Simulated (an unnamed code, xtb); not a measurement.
# Ranking isomers of C3H8GeSi

8 gas-phase structures of C3H8GeSi, from a drawn sample of its isomers (lower ones may exist). Each was relaxed with GFN2-xTB; where two conformers were screened, the lower at r2SCAN-D4/def2-SVP is listed:

A. `C#[C][Ge@H]([CH3])[SiH3]`, a singlet
B. `C[SiH2]C#[C][GeH3]`, a singlet
C. `[CH3][GeH2][C]#C[SiH3]`, a singlet
D. `C#C[SiH2][CH2][GeH3]`, a singlet
E. `C#[C][GeH2][CH2][SiH3]`, a singlet
F. `CC#C[SiH2][GeH3]`, a singlet
G. `C#C[C@@H]([SiH3])[GeH3]`, a singlet
H. `CC#[C][GeH2][SiH3]`, a singlet

Question: Which do you expect lowest at r2SCAN-D4/def2-SVP, and how would the others follow?

Answer: Calculated order at r2SCAN-D4/def2-SVP: B (0.0), F (1.9), C (2.9), H (6.8), D (7.9), A (8.4), E (12.4), G (19.3) kcal/mol. Less than 1 kcal/mol parts F and C; D and A, so the order within those pairs means little.

Energies above the lowest of each column, in kcal/mol; the last columns are at PBE0-D3(BJ)/def2-SVP geometries and were run for some of them only (a dash: not run or not comparable):

```json
{"structure": "B", "GFN2-xTB": "13.2", "HF/STO-3G": "0.0", "r2SCAN-D4/def2-SVP": "0.0", "PBE0-D3(BJ)/def2-SVP": "0.6", "CCSD(T)/def2-SVP + ΔMP2/def2-TZVPP": "0.0"}
{"structure": "F", "GFN2-xTB": "0.5", "HF/STO-3G": "10.4", "r2SCAN-D4/def2-SVP": "1.9", "PBE0-D3(BJ)/def2-SVP": "0.0", "CCSD(T)/def2-SVP + ΔMP2/def2-TZVPP": "5.6"}
{"structure": "C", "GFN2-xTB": "11.1", "HF/STO-3G": "4.1", "r2SCAN-D4/def2-SVP": "2.9", "PBE0-D3(BJ)/def2-SVP": "3.8", "CCSD(T)/def2-SVP + ΔMP2/def2-TZVPP": "1.8"}
{"structure": "H", "GFN2-xTB": "0.0", "HF/STO-3G": "10.4", "r2SCAN-D4/def2-SVP": "6.8", "PBE0-D3(BJ)/def2-SVP": "5.0", "CCSD(T)/def2-SVP + ΔMP2/def2-TZVPP": "9.5"}
{"structure": "D", "GFN2-xTB": "20.2", "HF/STO-3G": "17.1", "r2SCAN-D4/def2-SVP": "7.9", "PBE0-D3(BJ)/def2-SVP": "7.4", "CCSD(T)/def2-SVP + ΔMP2/def2-TZVPP": "–"}
{"structure": "A", "GFN2-xTB": "11.2", "HF/STO-3G": "11.0", "r2SCAN-D4/def2-SVP": "8.4", "PBE0-D3(BJ)/def2-SVP": "7.2", "CCSD(T)/def2-SVP + ΔMP2/def2-TZVPP": "7.0"}
{"structure": "E", "GFN2-xTB": "19.4", "HF/STO-3G": "18.0", "r2SCAN-D4/def2-SVP": "12.4", "PBE0-D3(BJ)/def2-SVP": "–", "CCSD(T)/def2-SVP + ΔMP2/def2-TZVPP": "–"}
{"structure": "G", "GFN2-xTB": "15.5", "HF/STO-3G": "32.5", "r2SCAN-D4/def2-SVP": "19.3", "PBE0-D3(BJ)/def2-SVP": "–", "CCSD(T)/def2-SVP + ΔMP2/def2-TZVPP": "–"}
```

CCSD(T)/def2-SVP + ΔMP2/def2-TZVPP puts B lowest of those it was run on; GFN2-xTB picks H, PBE0-D3(BJ)/def2-SVP picks F. CCSD(T)/def2-SVP + ΔMP2/def2-TZVPP orders those it was run on as B (0.0), C (1.8), F (5.6), A (7.0), H (9.5) kcal/mol. Flexible structures stand in one conformer each, not always the lowest. C keeps a small imaginary mode. Frequencies (GFN2-xTB) were run for A, B, C, F, H alone. The ΔMP2 step shifts differences by up to 3.7 kcal/mol, which makes them less sure. ΔMP2 is the change of the MP2 energy from the smaller to the larger basis.

Over these structures GFN2-xTB departs from r2SCAN-D4/def2-SVP by 6.2 kcal/mol on average once a common shift is removed. The r2SCAN-D4/def2-SVP energy: about 1.6 s on a shared host (unnamed code).

Hardware for the timed run behind this: 4 threads of Arm Neoverse V1. The machine was shared, and the unnamed code was a development build.
